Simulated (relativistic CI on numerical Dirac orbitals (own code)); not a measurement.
Inner-shell lines of Ra⁶⁶⁺

These numbers are calculated, not measured: Dirac-Coulomb-Breit CI, KLI orbitals optimised for each configuration, QED by a radiative potential, unscaled Slater integrals (own radial code, finite nucleus).

CI space (outside the closed core 1s2 2p6 3s2 3p6): 2s²3d⁴, 2s3d⁴4p. Levels of other configurations are missing.

The table holds the strongest lines. The upper levels have an inner-shell vacancy. Auger decay, open to those above the ionisation limit, is not computed, and radiative decays to configurations outside the model are missing too. Absolute energies can be off by a few tenths of a per cent, so close lines can change order. LS names give the leading component, which can be well under half, for lower levels too. Brackets number the levels in order of energy.

```tsv
E (eV)	Upper	Lower	A (s⁻¹)	gA (s⁻¹)
19479.8	2s3d⁴4p ³G°5 [39]	2s²3d⁴ ³F4 [3]	2.88e+14	3.17e+15
19482.2	2s3d⁴4p ⁵F°5 [58]	2s²3d⁴ ³H4 [8]	2.37e+14	2.61e+15
19482.6	2s3d⁴4p ⁵I°6 [63]	2s²3d⁴ ³H5 [10]	2.45e+14	3.19e+15
19484.4	2s3d⁴4p ³I°7 [65]	2s²3d⁴ ¹I6 [11]	2.89e+14	4.33e+15
19485.5	2s3d⁴4p ³G°5 [93]	2s²3d⁴ ³F4 [17]	2.85e+14	3.14e+15
19486.4	2s3d⁴4p ³H°5 [71]	2s²3d⁴ ³G4 [14]	2.01e+14	2.21e+15
19489.1	2s3d⁴4p ³H°6 [141]	2s²3d⁴ ³G5 [23]	2.22e+14	2.89e+15
19489.1	2s3d⁴4p ³H°6 [66]	2s²3d⁴ ¹I6 [11]	1.58e+14	2.05e+15
19490.6	2s3d⁴4p ⁵F°5 [138]	2s²3d⁴ ⁵D4 [20]	2.56e+14	2.82e+15
19491.2	2s3d⁴4p ³F°3 [101]	2s²3d⁴ ¹D2 [18]	2.88e+14	2.02e+15
19491.6	2s3d⁴4p ³I°7 [142]	2s²3d⁴ ³H6 [22]	2.89e+14	4.34e+15
19493.4	2s3d⁴4p ⁵D°4 [140]	2s²3d⁴ ³F3 [21]	2.23e+14	2.01e+15
19496.4	2s3d⁴4p ³H°5 [168]	2s²3d⁴ ¹G4 [28]	2.86e+14	3.14e+15
19497.2	2s3d⁴4p ³F°4 [154]	2s²3d⁴ ³D3 [26]	2.54e+14	2.28e+15
19501.0	2s3d⁴4p ³G°5 [268]	2s²3d⁴ ³F4 [32]	2.91e+14	3.20e+15
19506.0	2s3d⁴4p ³D°3 [99]	2s²3d⁴ ³F4 [17]	2.84e+14	1.99e+15
19506.3	2s3d⁴4p ³F°3 [281]	2s²3d⁴ ¹D2 [33]	2.88e+14	2.02e+15
19508.7	2s3d⁴4p ¹H°5 [85]	2s²3d⁴ ¹I6 [11]	2.11e+14	2.32e+15
19516.7	2s3d⁴4p ³F°4 [159]	2s²3d⁴ ³G5 [23]	2.55e+14	2.30e+15
19521.8	2s3d⁴4p ³D°3 [283]	2s²3d⁴ ³F4 [32]	2.94e+14	2.06e+15
19781.5	2s3d⁴4p ³H°5 [200]	2s²3d⁴ ³H5 [10]	1.94e+14	2.14e+15
19783.1	2s3d⁴4p ³H°6 [203]	2s²3d⁴ ¹I6 [11]	2.17e+14	2.82e+15
19786.9	2s3d⁴4p ³F°4 [303]	2s²3d⁴ ³G5 [23]	2.55e+14	2.29e+15
19789.1	2s3d⁴4p ³H°6 [305]	2s²3d⁴ ³H6 [22]	2.21e+14	2.87e+15
19792.3	2s3d⁴4p ³G°5 [307]	2s²3d⁴ ³H6 [22]	2.07e+14	2.28e+15
19792.4	2s3d⁴4p ³G°4 [134]	2s²3d⁴ ³F3 [5]	2.35e+14	2.12e+15
19795.8	2s3d⁴4p ³D°3 [380]	2s²3d⁴ ³F4 [32]	2.86e+14	2.00e+15
19796.1	2s3d⁴4p ³H°5 [243]	2s²3d⁴ ³G4 [14]	2.36e+14	2.59e+15
19798.9	2s3d⁴4p ³I°7 [233]	2s²3d⁴ ¹I6 [11]	2.50e+14	3.76e+15
19801.1	2s3d⁴4p ³G°5 [270]	2s²3d⁴ ³F4 [17]	2.55e+14	2.80e+15
19801.5	2s3d⁴4p ³H°6 [231]	2s²3d⁴ ³H5 [10]	1.86e+14	2.42e+15
19805.3	2s3d⁴4p ³G°5 [367]	2s²3d⁴ ¹G4 [28]	1.84e+14	2.02e+15
19806.4	2s3d⁴4p ⁵F°5 [311]	2s²3d⁴ ⁵D4 [20]	2.22e+14	2.44e+15
19807.2	2s3d⁴4p ³I°7 [328]	2s²3d⁴ ³H6 [22]	2.45e+14	3.68e+15
19811.9	2s3d⁴4p ³G°5 [383]	2s²3d⁴ ³F4 [32]	2.44e+14	2.68e+15
```

The calculation behind this took 0.86 s of wall time on one thread (processor not recorded).
